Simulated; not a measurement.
Polarisabilities and homonuclear dispersion coefficients (atomic units). Method: scalar-relativistic Kohn-Sham, LDA (Slater exchange, Perdew-Wang correlation), spin-polarised, spherical densities, finite nucleus; open shells are filled with parallel spins first (spin-orbit coupling, left out, can overturn this in heavy ions); Fermi nuclear charge, rms radius of each element as measured or else 0.836 A^(1/3) + 0.57 fm; computed with a radial shooting solver on a logarithmic mesh with Libxc functionals. Response by self-consistent Sternheimer equations with the Hartree and adiabatic LDA kernel, the relativistic mass of each level held fixed and spin-orbit coupling left out. For heavy and open-shell atoms this level of theory can miss by tens of per cent. "Uncoupled" leaves out the induced potential. Quadrupole and octupole values are given only where no p, d or f shell is open.

| species | configuration | alpha1 (bohr^3) | alpha1, uncoupled | C6 | recommended alpha1 |
|---|---|---|---|---|---|
| Mg3+ | [He] 2s2 2p5 | 0.3623 | 0.4274 | 0.3364 | - |
| B | [He] 2s2 2p1 | 23.96 | 35.66 | 117.7 | 20.5 +/- 0.1 |
| Re | [Xe] 4f14 5d5 6s2 | 58.93 | 119.6 | 683.3 | 62 +/- 3 |
| Pd+ | [Kr] 4d9 | 12.32 | 19.31 | 75.86 | - |
| Ta | [Xe] 4f14 5d3 6s2 | 77.30 | 160.4 | 967.6 | 74 +/- 20 |
| Db+ | [Rn] 5f14 6d2 7s2 | 39.38 | 73.33 | 420.8 | - |

Recommended values: Schwerdtfeger and Nagle, table of static dipole polarisabilities (2023 update), measured or computed.

Run times: 6 timed runs behind this needed 0.4 to 4.2 s of wall time each (median 2.5 s), on one thread (processor not recorded).
